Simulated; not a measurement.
`C=[N][GeH]1[CH2][O]1` + `[SiH3]Cl` → `Cl[SiH2][GeH]1[CH2][O]1` + `C=N`  (formal exchange of groups at a Ge–N bond)

Calculated with an electronic-structure code (gas phase, PBE0-D4/def2-TZVP geometries, no zero-point term in ΔE). CCSD(T)/CBS is the MP2 limit (def2-TZVPP, def2-QZVPP) plus CCSD(T) − MP2 in def2-TZVPP, frozen cores. This one scheme is used for every species. DFT in def2-TZVPP. B3LYP here is the variant with VWN-RPA as its local correlation; programs differ in this. For Ge outer-core shells are correlated without core-valence functions, which leaves a few kJ/mol of doubt a bond. Scalar relativity is left out up to krypton. Each species was taken in one conformer, which may not be the lowest.

CCSD(T)/CBS gives -15.2 kJ/mol.

Question: Another level gave -10.9 kJ/mol. Which?
A. SCS-MP2/def2-TZVPP
B. B3LYP-D4/def2-TZVPP
C. ωB97X-V/def2-TZVPP
D. HF/def2-TZVPP

Answer: C. ωB97X-V -10.9, SCS-MP2/def2-TZVPP -4.6, HF/def2-TZVPP 4.3, B3LYP-D4 -16.8 kJ/mol.

Largest T1 diagnostic among the species: 0.015.

From PBE to PBE0 (25 % exact exchange), in def2-TZVPP and without D4, ΔE moves by +3.0 kJ/mol. In def2-TZVPP, CCSD(T) changes the Hartree–Fock value by −15.7 kJ/mol (the triples alone add −1.2 kJ/mol) and MP2 changes it by −11.9 kJ/mol.

CCSD(T)/CBS has its own doubt, a few kJ/mol and more with outer-core shells, so smaller differences from it don't rank the levels.

Wall-clock times of runs on species here (5 to 10 atoms): PBE0-D4/def2-TZVPP single point (4 runs), 0.8 to 3.7 s each; CCSD(T)/def2-TZVPP single point (4 runs), 2.5 s to 3.8 min each. They ran on 2 to 4 threads of Arm Neoverse V2 or Intel Xeon Platinum 8488C (where recorded). Some hosts were shared, and the program was a development build.
